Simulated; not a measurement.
`CC[SiH](C)F` → ethane + `C[Si]F` at 700 K and 1 bar (silylene formation by 1,1-elimination).

Program: an electronic-structure code. Geometries: PBE0-D4/def2-TZVP. ΔE: electronic, gas phase. CCSD(T)/CBS adds triple-zeta CCSD(T) − MP2 to the extrapolated MP2 energy (def2 sets, frozen cores). This one scheme is used for every species. One conformer a species, not always the lowest.

```csv
species,CCSD(T)/CBS energy (Eh),H − E (kJ/mol),S (J/(mol·K))
`CC[SiH](C)F`,-508.54021,389.9,495.9
`CC`,-79.71954,238.1,289.3
`C[Si]F`,-428.74649,145.4,354.0
```

H − E and S are ideal-gas, rigid-rotor, harmonic terms from PBE0-D4/def2-TZVP, for one conformer and one mirror image of each species. 1 Eh = 2625.50 kJ/mol, R = 8.31446 J/(mol·K).

**Question.** By hand: ΔE, ΔH, ΔS and ΔG.

**Answer.** ΔE = (-79.71954) + (-428.74649) − (-508.54021) = 0.07418 Eh = 194.8 kJ/mol. Δ(H − E) = 238.1 + 145.4 − 389.9 = -6.4, so ΔH = 188.4 kJ/mol. ΔS = 289.3 + 354.0 − 495.9 = 147.4 J/(mol·K). ΔG = 188.4 − 700 × (147.4)/1000 = 85.2 kJ/mol.

**Question.** By hand: the equilibrium constant, and the temperature at which ΔG would vanish if ΔH and ΔS stayed fixed.

**Answer.** log₁₀ K = −ΔG/(RT ln 10) = -6.4. ΔG = 0 at ΔH/ΔS = 1278 K.

The number of gas molecules changes by +1, which sets the sign of ΔS. A doubt of 5 kJ/mol in ΔE shifts log₁₀ K by 0.4 here. Other conformers and mirror images would add mixing entropy, several J/(mol·K) or more a flexible species. These are equilibria of isolated gas molecules and say nothing of rates. Largest T1 diagnostic: 0.014 (customary marks: 0.02 for closed shells, 0.045 for open ones).

Wall-clock times of runs on species here (6 to 14 atoms): PBE0-D4/def2-TZVP relaxation (3 runs), 2.7 to 8 s each; PBE0-D4/def2-TZVP vibrational analysis (3 runs), 20 to 81 s each. They ran on 2 to 4 threads of AMD EPYC 9R45 or Arm Neoverse N1 (where recorded). Some hosts were shared, so the times are rough. The program was a development build.
